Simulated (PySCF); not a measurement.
Symmetry of computed structures. Computed with PBE0-D3(BJ)/def2-SVP geometry optimisation, gas phase (PySCF). The symmetry is that of the one conformer found, every atom within 0.08 Å of its image; none is proved a minimum here. Atoms past krypton carry def2 core potentials. The geometries of the anions come from a basis without diffuse functions.

Task: Point group, rotor type and polarity of `FC1=COC=C(C(F)(F)F)O1`?

Result: Cs; asymmetric top; symmetry number 1; 2 operations, which sort the 13 atoms into 12 sets; dipole 2.09 D, in the ab plane, which is the mirror; A, B, C = 2055, 786.5, 631.0 MHz.

Task: What symmetry has `Br` (HBr)?

Result: C∞v; linear; symmetry number 1; dipole 1.08 D, along the axis.

Task: Point group, rotor type and polarity of `[CH:1]#[C:2][BH:3][F:4]`?

Result: Cs; near-prolate asymmetric top; symmetry number 1; 2 operations, which sort the 6 atoms into 6 sets; dipole 1.54 D, in the ab plane, which is the mirror; A, B, C = 52774, 4244, 3928 MHz; heavy atoms equivalent by symmetry: none.

Task: `[CH3:1][c:2]1[cH:3][cH:4][se:5][n:6]1` with H–C1–C2–C3 -59° (nearest H): symmetry, top, dipole?

Result: Cs; asymmetric top; symmetry number 1; 2 operations, which sort the 11 atoms into 10 sets; dipole 2.19 D, in the ab plane, which is the mirror; A, B, C = 6255, 1811, 1417 MHz.

Task: [InClH3]- (`[H][In-]([H])([H])[Cl]`): symmetry, top, dipole?

Result: C3v; prolate symmetric top; symmetry number 3; 6 operations, which sort the 5 atoms into 3 sets; dipole about the centre of mass 1.43 D, along the axis; A, B, C = 57083, 2894, 2894 MHz.

Time and hardware: 5 timed runs behind this (PBE0-D3(BJ)/def2-SVP geometry optimisation; inputs of 2 to 13 atoms) needed 2.2 s to 2.1 min of wall time each (median 7.9 s), on one thread of various Arm Neoverse and Intel Xeon processors (where recorded). Some hosts were shared with other jobs, which can slow a run.
